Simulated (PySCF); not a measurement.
Family: (BN)n rings. Isolated molecules, 0 K electronic values unless said otherwise. Each species was relaxed from one start; no search for lower structures was made at this level. Multiplicities of some members were assumed.

The HOMO–LUMO gap from two functionals at the same geometries (CAM-B3LYP-D3(BJ)/def2-SVP), both in PySCF: PBE-D3(BJ)/def2-SVP and PBE0-D3(BJ)/def2-SVP. 

```tsv
species	PBE-D3(BJ)/def2-SVP (eV)
cyclo-B5N5	5.82
cyclo-B6N6	4.27
cyclo-B8N8	4.11
cyclo-B9N9	4.62
cyclo-B10N10	4.03
cyclo-B11N11	4.39
cyclo-B12N12	3.99
```

What does PBE0-D3(BJ)/def2-SVP give for each?


- cyclo-B5N5: 8.02
- cyclo-B6N6: 6.38
- cyclo-B8N8: 6.18
- cyclo-B9N9: 6.70
- cyclo-B10N10: 6.09
- cyclo-B11N11: 6.45
- cyclo-B12N12: 6.03
Over these rows, drawn at random from the members with no instability flagged (it was tested for open shells, ions and some series alone), PBE minus PBE0-D3(BJ): mean -2.09 eV, from -2.20 eV to -2.04 eV.
